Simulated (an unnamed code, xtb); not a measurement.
One start relaxed at several levels (xtb for GFN2-xTB, else the unnamed code in def2-TZVPD; the unnamed code runs restricted): [GaHF3]−, start shape: square pyramidal with the centre at the apex.

```xyz
5

Ga     0.1803     0.4228     0.3757
H     -0.0966     1.0280    -1.0266
F     -1.6197     0.2036     0.2776
F      0.0300    -1.2908     0.9579
F      1.5060    -0.3635    -0.5845
```
Charge -1, spin multiplicity 1.

Bonds are judged by distance (1.2 times the sum of covalent radii, 1.32 for bridging hydrogen, 1.5 where pieces are held stiffly; atoms across a flat four-ring of two O, N, S or halogen bridges, and doubly bridged s-block atoms, are not joined).

```
level     first stationary point  lowering from it (kcal/mol)          final structure  point group  F–Ga bonds (Å)  Ga–H bonds (Å)  lowest mode (cm⁻¹)  rough cost (core-s, shared machine)
--------  ----------------------  ---------------------------  -----------------------  -----------  --------------  --------------  ------------------  -----------------------------------
GFN2-xTB                 minimum                          0.0  same bonds, tetrahedral          C3v           1.790           1.510                 128                                    -
PBE                      minimum                          0.0  same bonds, tetrahedral          C3v           1.834           1.590                 176                                  100
PBE0                     minimum                          0.0  same bonds, tetrahedral          C3v               ?               ?                   ?                                  200
```

Estimate the withheld PBE0 entries.


- PBE0, F–Ga bonds (Å): 1.809
- PBE0, Ga–H bonds (Å): 1.583
- PBE0, lowest mode (cm⁻¹): 186
